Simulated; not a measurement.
Er V, 64 electrons, occupied as [Xe] 4f8 5f2 (not the ground configuration). Method: scalar-relativistic Kohn-Sham, TASK exchange with Perdew-Wang LDA correlation, spin-unpolarised, spherical densities, finite nucleus; meta-GGA in the generalised Kohn-Sham scheme; Fermi nuclear charge, rms radius 5.2516 fm; computed with a radial shooting solver on a logarithmic mesh with Libxc functionals.

Unscreened Slater integrals over Kohn-Sham orbitals (hartree).

F0(5f,5f): 0.27597
F2(5f,5f): 0.14606
F4(5f,5f): 0.096609
F6(5f,5f): 0.071194
F0(5f,4f): 0.36485
F2(5f,4f): 0.045780
F4(5f,4f): 0.017693
F6(5f,4f): 0.010816
G0(5f,4f): 0.014743
G2(5f,4f): 0.015565
G4(5f,4f): 0.011425
G6(5f,4f): 0.0086839
F0(5f,5p): 0.34871
F2(5f,5p): 0.096308
G2(5f,5p): 0.042744
G4(5f,5p): 0.029198
F0(5f,5s): 0.35175
G3(5f,5s): 0.022835
F0(4f,4f): 1.3698
F2(4f,4f): 0.66898
F4(4f,4f): 0.42349
F6(4f,4f): 0.30577
F0(4f,5p): 0.84183
F2(4f,5p): 0.28312
G2(4f,5p): 0.12357
G4(4f,5p): 0.10147
F0(4f,5s): 0.91995
G3(4f,5s): 0.14639
F0(5p,5p): 0.69596
F2(5p,5p): 0.37807
F0(5p,5s): 0.73222
G1(5p,5s): 0.49630
F0(5s,5s): 0.77715

Derived for the open shells (J is the average intra-shell exchange parameter used in DFT+U). 4f: F4/F2 = 0.633, F6/F2 = 0.457, J = (286 F2 + 195 F4 + 250 F6)/6435 = 0.05444 hartree. 5f: F4/F2 = 0.661, F6/F2 = 0.487, J = (286 F2 + 195 F4 + 250 F6)/6435 = 0.01219 hartree.

Cost: the run behind this took 0.13 s of wall time on one thread (processor not recorded).
